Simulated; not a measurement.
One change: `OC(F)([SiH3])[SeH]` becomes `CC(O)(F)[SeH]`.

PBE0-D4/def2-TZVP geometries, multiplicity 1. Each molecule was computed in one conformer, which needn't be the lowest.

Scalar relativity is left out up to krypton. Spin–orbit coupling is left out; it splits and shifts lone-pair levels of the heavy atoms by tenths of an eV.

```json
{"property": "HOMO energy (B3LYP/def2-TZVPP) / eV", "`OC(F)([SiH3])[SeH]`": "-6.76"}
{"property": "LUMO energy (PBE/def2-TZVPP) / eV", "`OC(F)([SiH3])[SeH]`": "-1.46"}
{"property": "HOMO–LUMO gap (B3LYP/def2-TZVPP) / eV", "`OC(F)([SiH3])[SeH]`": "5.94"}
{"property": "LUMO energy (ωB97M-V/def2-TZVPP) / eV", "`OC(F)([SiH3])[SeH]`": "1.24"}
{"property": "size of the dipole moment (B3LYP/def2-TZVPP) / D", "`OC(F)([SiH3])[SeH]`": "1.95"}
{"property": "LUMO energy (B3LYP/def2-TZVPP) / eV", "`OC(F)([SiH3])[SeH]`": "-0.82"}
```

Task: What does the change do to each property? (Best estimate.)

Result: the program gave:
| property | `CC(O)(F)[SeH]` | shift |
| --- | --- | --- |
| HOMO energy (B3LYP/def2-TZVPP) / eV | -6.77 | -0.01 |
| LUMO energy (PBE/def2-TZVPP) / eV | -1.28 | 0.18 |
| HOMO–LUMO gap (B3LYP/def2-TZVPP) / eV | 6.11 | 0.17 |
| LUMO energy (ωB97M-V/def2-TZVPP) / eV | 1.52 | 0.28 |
| size of the dipole moment (B3LYP/def2-TZVPP) / D | 0.40 | -1.55 |
| LUMO energy (B3LYP/def2-TZVPP) / eV | -0.66 | 0.16 |

Dipoles are sizes alone; their direction can turn.

B3LYP here is the variant with VWN-RPA as its local correlation; programs differ in this.

Positive LUMOs are unbound, so they and the gaps depend on the basis.

Wall times of runs on species here (10 atoms): PBE0-D4/def2-TZVPP single point (2 runs), 2.9 to 3.8 s each; B97M-V/def2-TZVPP single point, 7.5 s; wB97M-V/def2-TZVPP single point (2 runs), 10 to 11 s each; PBE0-D4/def2-TZVP relaxation (2 runs), 30 to 42 s each; PBE0-D4/def2-TZVP vibrational analysis, 2.7 min. They ran on 4 threads of Arm Neoverse V2 or virtual AMD Turin. The hosts were shared, and the program was a development build.
